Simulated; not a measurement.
Input:

Input:
```yaml
crystal:
  periodic: [false, false, false]
  atoms:
    - {symbol: B, position_ang: [0.95831041, -0.14168356, 0.02118926]}
    - {symbol: O, position_ang: [1.42895727, -0.36712114, -1.10614543]}
    - {symbol: Cl, position_ang: [-0.95430648, 0.21443452, 0.51430689]}
basis:
  gaussian:
    orbitals: def2-TZVPD
hamiltonian:
  xc: {name: PBE-QIDH}
total_charge: -1
magnetization: {spin_polarized: true, initial_magnetization: 1}
correlation: {electrons: outside_noble_gas}
```

Q: Which total energy does the run end on?

A: -560.04394 Eh (PBE-QIDH/def2-TZVPD). The basis has 123 functions.
